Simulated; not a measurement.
**Nudged elastic band run: BFGeH6OSi**

input.yaml

```yaml
crystal:
  periodic: [false, false, false]
  atoms:
    - { symbol: B, position_ang: [0.428709, 1.218799, 1.658207] }
    - { symbol: O, position_ang: [-0.013905, 1.43186, 0.395898] }
    - { symbol: Si, position_ang: [-1.006777, 0.444227, -0.537086] }
    - { symbol: Ge, position_ang: [0.433556, -1.371112, -1.132444] }
    - { symbol: F, position_ang: [1.562113, -1.363012, 0.217959] }
    - { symbol: H, position_ang: [-0.050236, 0.327899, 2.331585] }
    - { symbol: H, position_ang: [1.273633, 1.967859, 2.091781] }
    - { symbol: H, position_ang: [-1.464754, 1.231458, -1.714491] }
    - { symbol: H, position_ang: [-2.182916, -0.026989, 0.253129] }
    - { symbol: H, position_ang: [1.287457, -1.144776, -2.393017] }
    - { symbol: H, position_ang: [-0.201379, -2.773414, -1.151123] }
basis:
  gaussian: { orbitals: def2-SVP }
hamiltonian:
  xc: pbe0
  dispersion: d4
neb:
  order_check: false
  images: 7
  f_tol: 0.05
  max_iterations: 42
  spring: 0.1
  final_atoms:
    - { symbol: B, position_ang: [-0.37071405, 1.00630569, 1.55075133] }
    - { symbol: O, position_ang: [0.64165471, 1.18072537, 0.39375766] }
    - { symbol: Si, position_ang: [-0.97394107, 0.57174068, -0.3121712] }
    - { symbol: Ge, position_ang: [0.05220163, -1.42319934, -1.15889497] }
    - { symbol: F, position_ang: [1.61281772, -1.16481445, -0.31190825] }
    - { symbol: H, position_ang: [-0.16616467, 0.0421677, 2.25008988] }
    - { symbol: H, position_ang: [-0.75234212, 2.06391394, 1.98637235] }
    - { symbol: H, position_ang: [-1.26075627, 1.51211457, -1.44003496] }
    - { symbol: H, position_ang: [1.30601893, 0.45823871, 0.34300118] }
    - { symbol: H, position_ang: [0.42960558, -1.52812638, -2.64834598] }
    - { symbol: H, position_ang: [-0.45287938, -2.77626749, -0.63221904] }
  initial_path:
    images:
      - { positions_ang: [[0.428709, 1.218799, 1.658207], [-0.013905, 1.43186, 0.395898], [-1.006777, 0.444227, -0.537086], [0.433556, -1.371112, -1.132444], [1.562113, -1.363012, 0.217959], [-0.050236, 0.327899, 2.331585], [1.273633, 1.967859, 2.091781], [-1.464754, 1.231458, -1.714491], [-2.182916, -0.026989, 0.253129], [1.287457, -1.144776, -2.393017], [-0.201379, -2.773414, -1.151123]] }
      - { positions_ang: [[0.31235279, 1.34405647, 1.66427721], [0.13626591, 1.25431948, 0.52106065], [-0.91800411, 0.34498148, -0.43648957], [0.42529688, -1.42886385, -1.20483983], [1.41864119, -1.74043311, 0.06703308], [-0.17853603, 0.6244709, 2.42958716], [0.93345263, 2.1957597, 1.88969998], [-1.38160825, 1.19954433, -1.54126852], [-1.6724111, -0.09938848, 0.43226205], [1.33236495, -1.11252676, -2.35906842], [-0.34231387, -2.63912117, -1.44185579]] }
      - { positions_ang: [[0.19599658, 1.46931394, 1.67034742], [0.28643682, 1.07677897, 0.64622329], [-0.82923121, 0.24573597, -0.33589314], [0.41703775, -1.48661569, -1.27723566], [1.27516938, -2.11785423, -0.08389284], [-0.30683607, 0.92104279, 2.52758931], [0.59327227, 2.42366041, 1.68761897], [-1.2984625, 1.16763066, -1.36804603], [-1.1619062, -0.17178796, 0.6113951], [1.3772729, -1.08027752, -2.32511984], [-0.48324873, -2.50482834, -1.73258857]] }
      - { positions_ang: [[0.07964038, 1.59457141, 1.67641762], [0.43660773, 0.89923845, 0.77138594], [-0.74045832, 0.14649045, -0.23529671], [0.40877863, -1.54436754, -1.34963149], [1.13169758, -2.49527534, -0.23481876], [-0.4351361, 1.21761469, 2.62559147], [0.2530919, 2.65156111, 1.48553795], [-1.21531675, 1.13571699, -1.19482355], [-0.6514013, -0.24418743, 0.79052815], [1.42218085, -1.04802827, -2.29117126], [-0.6241836, -2.37053551, -2.02332136]] }
      - { positions_ang: [[-0.03671583, 1.71982888, 1.68248783], [0.58677864, 0.72169793, 0.89654858], [-0.65168542, 0.04724494, -0.13470028], [0.40051951, -1.60211938, -1.42202732], [0.98822577, -2.87269645, -0.38574468], [-0.56343613, 1.51418658, 2.72359362], [-0.08708846, 2.87946181, 1.28345693], [-1.13217101, 1.10380332, -1.02160106], [-0.1408964, -0.31658691, 0.9696612], [1.4670888, -1.01577903, -2.25722268], [-0.76511846, -2.23624268, -2.31405414]] }
      - { positions_ang: [[-0.12021539, 1.54144808, 1.64955371], [0.60049765, 0.83645479, 0.77085085], [-0.73224933, 0.17836887, -0.17906801], [0.31344004, -1.55738937, -1.35624423], [1.14437376, -2.44572595, -0.36728558], [-0.46411827, 1.14618186, 2.60521769], [-0.25340188, 2.67557485, 1.45918579], [-1.16431732, 1.20588114, -1.12620954], [0.22083243, -0.12288051, 0.81299619], [1.207718, -1.14386587, -2.3550035], [-0.68705869, -2.37124888, -1.89359537]] }
      - { positions_ang: [[-0.20371494, 1.36306728, 1.61661958], [0.61421667, 0.95121165, 0.64515312], [-0.81281324, 0.30949281, -0.22343574], [0.22636057, -1.51265936, -1.29046114], [1.30052174, -2.01875545, -0.34882647], [-0.3648004, 0.77817714, 2.48684175], [-0.41971529, 2.47168788, 1.63491464], [-1.19646364, 1.30795895, -1.23081801], [0.58256126, 0.0708259, 0.65633119], [0.94834719, -1.27195271, -2.45278433], [-0.60899892, -2.50625509, -1.47313659]] }
      - { positions_ang: [[-0.2872145, 1.18468649, 1.58368546], [0.62793569, 1.06596851, 0.51945539], [-0.89337716, 0.44061674, -0.26780347], [0.1392811, -1.46792935, -1.22467806], [1.45666973, -1.59178495, -0.33036736], [-0.26548253, 0.41017242, 2.36846582], [-0.5860287, 2.26780091, 1.8106435], [-1.22860995, 1.41003676, -1.33542649], [0.94429009, 0.26453231, 0.49966618], [0.68897638, -1.40003954, -2.55056515], [-0.53093915, -2.64126129, -1.05267781]] }
      - { positions_ang: [[-0.37071405, 1.00630569, 1.55075133], [0.64165471, 1.18072537, 0.39375766], [-0.97394107, 0.57174068, -0.3121712], [0.05220163, -1.42319934, -1.15889497], [1.61281772, -1.16481445, -0.31190825], [-0.16616467, 0.0421677, 2.25008988], [-0.75234212, 2.06391394, 1.98637235], [-1.26075627, 1.51211457, -1.44003496], [1.30601893, 0.45823871, 0.34300118], [0.42960558, -1.52812638, -2.64834598], [-0.45287938, -2.77626749, -0.63221904]] }
```

Launched with:

```bash
$ dft run input.yaml --threads 2 --pin off --max-ram 3072MiB --backend cpu --events-out ev --progress --plain --runs-dir out
```

Output, in part (warnings, iteration lines):

```
NEB end point (image 0): max|allowed force component| = 1.127e-2 eV/Å (the criterion of neb.relax_end_points is 1.000e-2)
NEB end point (image 8): max|allowed force component| = 1.090e-2 eV/Å (the criterion of neb.relax_end_points is 1.000e-2)
NEB iter   1: max|band force component| = 2.337e1 eV/Å  barrier→ = 7.6799 eV  barrier← = 6.1747 eV  Δτ_max = 0.2000 Å  (243 SCF iters)
NEB iter   2: max|band force component| = 6.304e0 eV/Å  barrier→ = 4.3890 eV  barrier← = 2.8838 eV  Δτ_max = 0.1984 Å  (233 SCF iters)
NEB iter   3: max|band force component| = 2.396e0 eV/Å  barrier→ = 3.5627 eV  barrier← = 2.0575 eV  Δτ_max = 0.2000 Å  (218 SCF iters)
NEB iter   4: max|band force component| = 2.160e0 eV/Å  barrier→ = 2.9993 eV  barrier← = 1.4941 eV  Δτ_max = 0.1973 Å  (219 SCF iters)
NEB iter   5: max|band force component| = 1.227e0 eV/Å  barrier→ = 2.9366 eV  barrier← = 1.4314 eV  Δτ_max = 0.1443 Å  (211 SCF iters)
NEB iter   6: max|band force component| = 6.004e-1 eV/Å  barrier→ = 2.7347 eV  barrier← = 1.2295 eV  Δτ_max = 0.0703 Å  (211 SCF iters)
NEB iter   7: max|band force component| = 2.426e0 eV/Å  barrier→ = 2.6564 eV  barrier← = 1.1512 eV  CI = image 4  Δτ_max = 0.2000 Å  (216 SCF iters)
NEB iter   8: max|band force component| = 2.046e0 eV/Å  barrier→ = 3.3520 eV  barrier← = 1.8468 eV  CI = image 4  Δτ_max = 0.1979 Å  (218 SCF iters)
NEB iter   9: max|band force component| = 1.288e0 eV/Å  barrier→ = 3.7161 eV  barrier← = 2.2109 eV  CI = image 4  Δτ_max = 0.2000 Å  (218 SCF iters)
NEB iter  10: max|band force component| = 9.452e-1 eV/Å  barrier→ = 3.7288 eV  barrier← = 2.2236 eV  CI = image 4  Δτ_max = 0.1990 Å  (216 SCF iters)
NEB iter  11: max|band force component| = 7.952e-1 eV/Å  barrier→ = 3.6101 eV  barrier← = 2.1049 eV  CI = image 4  Δτ_max = 0.2000 Å  (211 SCF iters)
NEB iter  12: max|band force component| = 1.055e0 eV/Å  barrier→ = 3.4506 eV  barrier← = 1.9454 eV  CI = image 4  Δτ_max = 0.1004 Å  (210 SCF iters)
NEB iter  13: max|band force component| = 7.006e-1 eV/Å  barrier→ = 3.4381 eV  barrier← = 1.9329 eV  CI = image 4  Δτ_max = 0.1996 Å  (210 SCF iters)
NEB iter  14: max|band force component| = 4.783e-1 eV/Å  barrier→ = 3.3882 eV  barrier← = 1.8830 eV  CI = image 4  Δτ_max = 0.1863 Å  (212 SCF iters)
NEB iter  15: max|band force component| = 3.864e-1 eV/Å  barrier→ = 3.3438 eV  barrier← = 1.8386 eV  CI = image 4  Δτ_max = 0.1948 Å  (211 SCF iters)
NEB iter  16: max|band force component| = 5.148e-1 eV/Å  barrier→ = 3.3185 eV  barrier← = 1.8133 eV  CI = image 4  Δτ_max = 0.1001 Å  (213 SCF iters)
NEB iter  17: max|band force component| = 3.844e-1 eV/Å  barrier→ = 3.3053 eV  barrier← = 1.8001 eV  CI = image 4  Δτ_max = 0.1002 Å  (210 SCF iters)
NEB iter  18: max|band force component| = 4.042e-1 eV/Å  barrier→ = 3.2987 eV  barrier← = 1.7935 eV  CI = image 4  Δτ_max = 0.0500 Å  (206 SCF iters)
NEB iter  19: max|band force component| = 2.706e-1 eV/Å  barrier→ = 3.2926 eV  barrier← = 1.7874 eV  CI = image 4  Δτ_max = 0.0992 Å  (212 SCF iters)
NEB iter  20: max|band force component| = 2.753e-1 eV/Å  barrier→ = 3.2863 eV  barrier← = 1.7811 eV  CI = image 4  Δτ_max = 0.0504 Å  (205 SCF iters)
NEB iter  21: max|band force component| = 3.512e-1 eV/Å  barrier→ = 3.2827 eV  barrier← = 1.7775 eV  CI = image 4  Δτ_max = 0.0251 Å  (212 SCF iters)
NEB iter  22: max|band force component| = 2.135e-1 eV/Å  barrier→ = 3.2802 eV  barrier← = 1.7750 eV  CI = image 4  Δτ_max = 0.0500 Å  (203 SCF iters)
NEB iter  23: max|band force component| = 1.887e-1 eV/Å  barrier→ = 3.2780 eV  barrier← = 1.7728 eV  CI = image 4  Δτ_max = 0.0999 Å  (209 SCF iters)
NEB iter  24: max|band force component| = 1.646e-1 eV/Å  barrier→ = 3.2768 eV  barrier← = 1.7716 eV  CI = image 4  Δτ_max = 0.1002 Å  (207 SCF iters)
NEB iter  25: max|band force component| = 1.146e-1 eV/Å  barrier→ = 3.2760 eV  barrier← = 1.7708 eV  CI = image 4  Δτ_max = 0.1003 Å  (207 SCF iters)
NEB iter  26: max|band force component| = 1.545e-1 eV/Å  barrier→ = 3.2755 eV  barrier← = 1.7703 eV  CI = image 4  Δτ_max = 0.0501 Å  (209 SCF iters)
NEB iter  27: max|band force component| = 1.615e-1 eV/Å  barrier→ = 3.2751 eV  barrier← = 1.7699 eV  CI = image 4  Δτ_max = 0.0250 Å  (206 SCF iters)
NEB iter  28: max|band force component| = 1.695e-1 eV/Å  barrier→ = 3.2748 eV  barrier← = 1.7696 eV  CI = image 4  Δτ_max = 0.0125 Å  (198 SCF iters)
NEB iter  29: max|band force component| = 1.457e-1 eV/Å  barrier→ = 3.2746 eV  barrier← = 1.7694 eV  CI = image 4  Δτ_max = 0.0125 Å  (185 SCF iters)
NEB iter  30: max|band force component| = 1.174e-1 eV/Å  barrier→ = 3.2745 eV  barrier← = 1.7693 eV  CI = image 4  Δτ_max = 0.0250 Å  (185 SCF iters)
NEB iter  31: max|band force component| = 7.719e-2 eV/Å  barrier→ = 3.2745 eV  barrier← = 1.7693 eV  CI = image 4  Δτ_max = 0.0250 Å  (196 SCF iters)
NEB iter  32: max|band force component| = 9.012e-2 eV/Å  barrier→ = 3.2744 eV  barrier← = 1.7692 eV  CI = image 4  Δτ_max = 0.0250 Å  (200 SCF iters)
NEB iter  33: max|band force component| = 1.035e-1 eV/Å  barrier→ = 3.2744 eV  barrier← = 1.7692 eV  CI = image 4  Δτ_max = 0.0250 Å  (189 SCF iters)
NEB iter  34: max|band force component| = 9.926e-2 eV/Å  barrier→ = 3.2743 eV  barrier← = 1.7691 eV  CI = image 4  Δτ_max = 0.0501 Å  (187 SCF iters)
NEB iter  35: max|band force component| = 1.453e-1 eV/Å  barrier→ = 3.2743 eV  barrier← = 1.7691 eV  CI = image 4  Δτ_max = 0.1004 Å  (180 SCF iters)
NEB iter  36: max|band force component| = 1.199e-1 eV/Å  barrier→ = 3.2743 eV  barrier← = 1.7691 eV  CI = image 4  Δτ_max = 0.1004 Å  (177 SCF iters)
NEB iter  37: max|band force component| = 1.840e-1 eV/Å  barrier→ = 3.2742 eV  barrier← = 1.7690 eV  CI = image 4  Δτ_max = 0.0503 Å  (184 SCF iters)
NEB iter  38: max|band force component| = 3.781e-1 eV/Å  barrier→ = 3.2742 eV  barrier← = 1.7690 eV  CI = image 4  Δτ_max = 0.0250 Å  (197 SCF iters)
NEB iter  39: max|band force component| = 8.520e-2 eV/Å  barrier→ = 3.2742 eV  barrier← = 1.7690 eV  CI = image 4  Δτ_max = 0.0499 Å  (190 SCF iters)
NEB iter  40: max|band force component| = 5.873e-2 eV/Å  barrier→ = 3.2742 eV  barrier← = 1.7690 eV  CI = image 4  Δτ_max = 0.0502 Å  (180 SCF iters)
NEB iter  41: max|band force component| = 6.237e-2 eV/Å  barrier→ = 3.2742 eV  barrier← = 1.7690 eV  CI = image 4  Δτ_max = 0.0250 Å  (195 SCF iters)
NEB iter  42: max|band force component| = 5.450e-2 eV/Å  barrier→ = 3.2742 eV  barrier← = 1.7690 eV  CI = image 4  Δτ_max = 0.0250 Å  (178 SCF iters)
Error: NEB band did not converge after 42 iterations: max|band force component| = 5.45e-2 eV/Å (threshold 5.0e-2); raise `neb.max_iterations` in a new run, which can start from the last band evaluated (`neb.initial_path`, with `crystal.atoms` and `neb.final_atoms` set to its first and last images), …
```

The run ended unconverged. The band didn't meet its force threshold, so its energies are provisional: the largest band force was still 0.05 eV/Å, and over the last iterations the top stayed at 3.27 eV. Neighbouring images lie up to 2.1 Å apart, so the band is torn or far too coarse. The orbitals stay closed-shell, which can raise the energy where a bond breaks towards radicals; this wasn't checked here.

Final band (atoms are numbered from 1 in the order of the input):

```json
{"image": "0", "path coordinate (Å)": "0.00", "energy (kJ/mol)": "0.0", "Si3–H9 (Å)": "1.49", "B1–Si3 (Å)": "2.73", "O2–H9 (Å)": "2.62"}
{"image": "1", "path coordinate (Å)": "2.01", "energy (kJ/mol)": "1.5", "Si3–H9 (Å)": "1.49", "B1–Si3 (Å)": "2.78", "O2–H9 (Å)": "2.61"}
{"image": "2", "path coordinate (Å)": "4.04", "energy (kJ/mol)": "7.4", "Si3–H9 (Å)": "1.49", "B1–Si3 (Å)": "2.88", "O2–H9 (Å)": "2.64"}
{"image": "3", "path coordinate (Å)": "6.16", "energy (kJ/mol)": "3.8", "Si3–H9 (Å)": "1.49", "B1–Si3 (Å)": "2.77", "O2–H9 (Å)": "2.55"}
{"image": "4", "path coordinate (Å)": "8.14", "energy (kJ/mol)": "315.9", "Si3–H9 (Å)": "1.68", "B1–Si3 (Å)": "3.10", "O2–H9 (Å)": "1.25"}
{"image": "5", "path coordinate (Å)": "10.18", "energy (kJ/mol)": "201.6", "Si3–H9 (Å)": "2.56", "B1–Si3 (Å)": "3.22", "O2–H9 (Å)": "0.97"}
{"image": "6", "path coordinate (Å)": "12.22", "energy (kJ/mol)": "169.1", "Si3–H9 (Å)": "2.53", "B1–Si3 (Å)": "3.11", "O2–H9 (Å)": "1.01"}
{"image": "7", "path coordinate (Å)": "14.25", "energy (kJ/mol)": "177.7", "Si3–H9 (Å)": "2.40", "B1–Si3 (Å)": "2.17", "O2–H9 (Å)": "0.99"}
{"image": "8", "path coordinate (Å)": "16.29", "energy (kJ/mol)": "145.2", "Si3–H9 (Å)": "2.37", "B1–Si3 (Å)": "2.01", "O2–H9 (Å)": "0.98"}
```

The run took 19 min on 2 threads of Arm Neoverse V1, on a shared host, peak memory 0.34 GiB.
